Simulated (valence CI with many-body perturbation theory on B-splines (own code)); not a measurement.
**Cn⁷⁺: electric-dipole lines**

Calculated by configuration interaction combined with many-body perturbation theory (CI+MBPT): five valence electrons over a frozen Dirac-Fock core [Rn] 5f14, a basis of 7 s, 7 p, 8 d, 6 f, 4 g, 1 h functions for each j, with the one-electron correlation potential Σ1, the two-electron term Σ2, the three-electron term Σ3, Breit, model QED; selected CI, second order for the rest, scaled by the run's own slope (own B-spline code, finite nucleus).

No measured spectrum was set against this ion. As an estimate, terms of the open shell hold to 2 to 4 % of their energy, and close levels can change places; different configurations can be misplaced against each other by 1,000 to 8,000 cm⁻¹. Among the levels kept, up to 1600 cm⁻¹ of a level comes from second order outside the variational space, and about a tenth of that is noise between levels of different J, which matters for small intervals. The list stops below the first excitations out of the core. The start configuration was taken from a lighter ion of the sequence.

Lines 101 to 150 of 600 in falling wavelength, among levels below 297310 cm⁻¹, chosen from the strongest by gf and those to the six lowest levels. Wavelengths and rates use the calculated energies, so an error of 2000 cm⁻¹ moves a line at 101.8 nm by 2 % and its rate by three times that or more. Electric multipoles are in the length gauge, E1 and E2 with the static RPA response of the core. Weak lines are less certain than strong ones. Lines between different terms over intervals too small for the method are left out, as are lines whose strength nearly cancels. Where a level lies close to another of its J and parity, the split of strength between their lines is uncertain. The highest levels of a list are the least certain.

Levels are named by their leading jj configuration (3d3/2^4 stands for four electrons in 3d with j = 3/2), which in mixed levels can hold well under half, so a name can repeat and another be missing. Letters in brackets count levels of one name in rising energy.

| λ vac (nm) | Upper | Lower | A (s⁻¹) | log gf | Branch % |
| --- | --- | --- | --- | --- | --- |
| 101.8 | (6d3/2^2 6d5/2^2 7p1/2) J=9/2 [c] | (6d3/2^2 6d5/2^2 7s) J=7/2 [c] | 5.05e+07 | -1.10 | 0.9 |
| 101.8 | (6d3/2^3 6d5/2 7p1/2) J=5/2 [a] | (6d3/2^3 6d5/2 7s) J=7/2 [a] | 1.76e+08 | -0.79 | 12.0 |
| 101.7 | (6d3/2^3 6d5/2 7p1/2) J=7/2 [b] | (6d3/2^3 6d5/2 7s) J=7/2 [b] | 3.04e+08 | -0.42 | 4.7 |
| 101.7 | (6d3/2^2 6d5/2^2 7p1/2) J=9/2 [c] | (6d3/2^2 6d5/2^2 7s) J=9/2 [c] | 4.12e+08 | -0.20 | 7.1 |
| 101.6 | (6d3/2^2 6d5/2^2 7p1/2) J=5/2 [g] | (6d3/2^2 6d5/2^2 7s) J=3/2 [f] | 1.10e+08 | -0.99 | 2.2 |
| 101.6 | (6d3/2^2 6d5/2^2 7p1/2) J=5/2 [c] | (6d3/2^2 6d5/2^2 7s) J=3/2 [c] | 1.63e+08 | -0.82 | 3.3 |
| 101.5 | (6d3/2^2 6d5/2^2 7p1/2) J=5/2 [c] | (6d3/2^2 6d5/2^2 7s) J=5/2 [c] | 1.83e+08 | -0.77 | 3.8 |
| 101.5 | (6d3/2 6d5/2^3 7p1/2) J=7/2 [d] | (6d3/2 6d5/2^3 7s) J=7/2 [d] | 3.48e+08 | -0.37 | 4.6 |
| 101.2 | (6d3/2^3 6d5/2 7p1/2) J=7/2 [a] | (6d3/2^3 6d5/2 7s) J=9/2 | 3.16e+08 | -0.41 | 16.2 |
| 101.1 | (6d3/2^2 6d5/2^2 7p1/2) J=7/2 [a] | (6d3/2^2 6d5/2^2 7s) J=7/2 [a] | 2.87e+08 | -0.45 | 8.3 |
| 101.0 | (6d3/2 6d5/2^3 7p1/2) J=3/2 [c] | (6d3/2 6d5/2^3 7s) J=3/2 [d] | 2.83e+08 | -0.76 | 2.8 |
| 100.9 | (6d3/2 6d5/2^3 7p1/2) J=1/2 [b] | (6d3/2 6d5/2^3 7s) J=1/2 [b] | 7.97e+08 | -0.61 | 10.5 |
| 100.8 | (6d3/2^3 6d5/2 7p3/2) J=7/2 [b] | (6d3/2 6d5/2^3 7s) J=7/2 [d] | 4.86e+07 | -1.23 | 0.2 |
| 100.8 | (6d3/2 6d5/2^3 7p1/2) J=1/2 [a] | (6d3/2 6d5/2^3 7s) J=1/2 [a] | 2.18e+08 | -1.18 | 3.4 |
| 100.7 | (6d3/2 6d5/2^3 7p1/2) J=3/2 [a] | (6d3/2 6d5/2^3 7s) J=1/2 [a] | 3.57e+08 | -0.66 | 6.6 |
| 100.7 | (6d3/2^2 6d5/2^2 7p1/2) J=5/2 [e] | (6d3/2^2 6d5/2^2 7s) J=3/2 [d] | 1.03e+08 | -1.03 | 2.3 |
| 100.5 | (6d3/2 6d5/2^3 7p1/2) J=11/2 [b] | (6d3/2 6d5/2^3 7s) J=11/2 [b] | 3.56e+08 | -0.19 | 3.7 |
| 100.5 | (6d3/2^2 6d5/2^2 7p1/2) J=11/2 [b] | (6d3/2^2 6d5/2^2 7s) J=11/2 [b] | 4.00e+08 | -0.14 | 4.2 |
| 100.4 | (6d3/2^3 6d5/2 7p1/2) J=1/2 | (6d3/2^3 6d5/2 7s) J=3/2 [a] | 9.68e+08 | -0.53 | 69.6 |
| 100.4 | (6d3/2^2 6d5/2^2 7p1/2) J=3/2 [d] | (6d3/2^2 6d5/2^2 7s) J=5/2 [e] | 4.19e+08 | -0.60 | 6.3 |
| 100.3 | (6d3/2^2 6d5/2^2 7p1/2) J=5/2 [c] | (6d3/2^2 6d5/2^2 7s) J=5/2 [b] | 2.37e+08 | -0.67 | 4.8 |
| 100.2 | (6d3/2^3 6d5/2 7p1/2) J=9/2 | (6d3/2^3 6d5/2 7s) J=7/2 [a] | 2.48e+08 | -0.43 | 18.8 |
| 100.2 | (6d3/2 6d5/2^3 7p1/2) J=11/2 [b] | (6d3/2 6d5/2^3 7s) J=9/2 [b] | 2.03e+08 | -0.44 | 2.1 |
| 100.1 | (6d3/2^2 6d5/2^2 7p1/2) J=3/2 [e] | (6d3/2^2 6d5/2^2 7s) J=5/2 [f] | 8.29e+08 | -0.30 | 9.5 |
| 99.96 | (6d3/2 6d5/2^3 7p1/2) J=9/2 [a] | (6d3/2^2 6d5/2^2 7s) J=7/2 [e] | 9.30e+07 | -0.86 | 1.7 |
| 99.83 | (6d3/2^3 6d5/2 7p1/2) J=5/2 [a] | (6d3/2 6d5/2^4) J=5/2 [a] | 1.54e+08 | -0.86 | 10.5 |
| 99.82 | (6d3/2 6d5/2^3 7p1/2) J=7/2 [c] | (6d3/2 6d5/2^3 7s) J=7/2 [c] | 4.31e+08 | -0.29 | 6.3 |
| 99.79 | (6d3/2 6d5/2^3 7p1/2) J=7/2 [a] | (6d3/2 6d5/2^3 7s) J=9/2 [a] | 6.72e+08 | -0.10 | 10.4 |
| 99.72 | (6d3/2^3 6d5/2 7p1/2) J=5/2 [b] | (6d3/2^3 6d5/2 7s) J=7/2 [b] | 1.83e+08 | -0.79 | 2.2 |
| 99.59 | (6d3/2 6d5/2^3 7p1/2) J=9/2 [a] | (6d3/2 6d5/2^3 7s) J=11/2 [a] | 2.45e+08 | -0.44 | 4.4 |
| 99.59 | (6d3/2^2 6d5/2^2 7p1/2) J=9/2 [a] | (6d3/2^2 6d5/2^2 7s) J=7/2 [a] | 5.68e+07 | -1.07 | 2.0 |
| 99.44 | (6d3/2^3 6d5/2 7p1/2) J=7/2 [a] | (6d3/2^3 6d5/2 7s) J=7/2 [a] | 5.01e+08 | -0.23 | 25.6 |
| 99.32 | (6d3/2 6d5/2^3 7p1/2) J=5/2 [c] | (6d3/2 6d5/2^3 7s) J=7/2 [c] | 7.86e+08 | -0.16 | 8.9 |
| 99.07 | (6d3/2 6d5/2^3 7p1/2) J=3/2 [b] | (6d3/2 6d5/2^3 7s) J=3/2 [b] | 1.47e+08 | -1.06 | 1.1 |
| 98.88 | (6d3/2^2 6d5/2^2 7p1/2) J=7/2 [c] | (6d3/2^2 6d5/2^2 7s) J=5/2 [c] | 2.12e+08 | -0.60 | 4.1 |
| 98.87 | (6d3/2^2 6d5/2^2 7p1/2) J=3/2 [b] | (6d3/2^2 6d5/2^2 7s) J=3/2 [a] | 1.41e+08 | -1.08 | 4.5 |
| 98.80 | (6d3/2 6d5/2^3 7p1/2) J=11/2 [a] | (6d3/2 6d5/2^3 7s) J=13/2 | 2.99e+08 | -0.28 | 5.2 |
| 98.80 | (6d3/2^2 6d5/2^2 7p1/2) J=1/2 [a] | (6d3/2 6d5/2^4) J=1/2 | 4.37e+08 | -0.89 | 13.4 |
| 98.49 | (6d3/2^2 6d5/2^2 7p1/2) J=13/2 | (6d3/2^2 6d5/2^2 7s) J=13/2 | 6.08e+08 | 0.09 | 24.6 |
| 98.34 | (6d3/2^2 6d5/2^2 7p1/2) J=11/2 [a] | (6d3/2^2 6d5/2^2 7s) J=11/2 [a] | 6.03e+08 | 0.02 | 22.8 |
| 98.07 | (6d3/2 6d5/2^3 7p1/2) J=3/2 [b] | (6d3/2 6d5/2^3 7s) J=5/2 [b] | 5.38e+08 | -0.51 | 3.9 |
| 98.07 | (6d3/2^2 6d5/2^2 7p1/2) J=9/2 [b] | (6d3/2^2 6d5/2^2 7s) J=7/2 [b] | 1.68e+08 | -0.62 | 3.2 |
| 98.04 | (6d3/2 6d5/2^3 7p1/2) J=9/2 [b] | (6d3/2 6d5/2^3 7s) J=7/2 [b] | 1.81e+08 | -0.58 | 1.9 |
| 97.69 | (6d3/2^2 6d5/2^2 7p1/2) J=7/2 [a] | (6d3/2^2 6d5/2^2 7s) J=9/2 [a] | 5.42e+08 | -0.21 | 15.7 |
| 97.62 | (6d3/2^2 6d5/2^2 7p1/2) J=7/2 [d] | (6d3/2^2 6d5/2^2 7s) J=9/2 [c] | 8.06e+08 | -0.04 | 10.0 |
| 97.57 | (6d3/2^2 6d5/2^2 7p1/2) J=5/2 [b] | (6d3/2^2 6d5/2^2 7s) J=3/2 [a] | 2.55e+08 | -0.66 | 3.5 |
| 97.43 | (6d3/2^2 6d5/2^2 7p1/2) J=5/2 [c] | (6d3/2^2 6d5/2^2 7s) J=7/2 [b] | 1.33e+08 | -0.94 | 2.7 |
| 97.37 | (6d3/2 6d5/2^3 7p1/2) J=5/2 [b] | (6d3/2 6d5/2^3 7s) J=3/2 [a] | 9.57e+07 | -1.09 | 1.8 |
| 97.23 | (6d3/2 6d5/2^3 7p1/2) J=9/2 [a] | (6d3/2 6d5/2^3 7s) J=9/2 [a] | 4.48e+08 | -0.20 | 8.1 |
| 97.13 | (6d3/2^2 6d5/2^2 7p1/2) J=1/2 [b] | (6d3/2^2 6d5/2^2 7s) J=3/2 [b] | 5.30e+08 | -0.82 | 8.2 |

Run time: the run behind this took 16 min of wall time on one thread of Intel Xeon at 2.3 GHz. The host was shared with other jobs, which can slow a run.
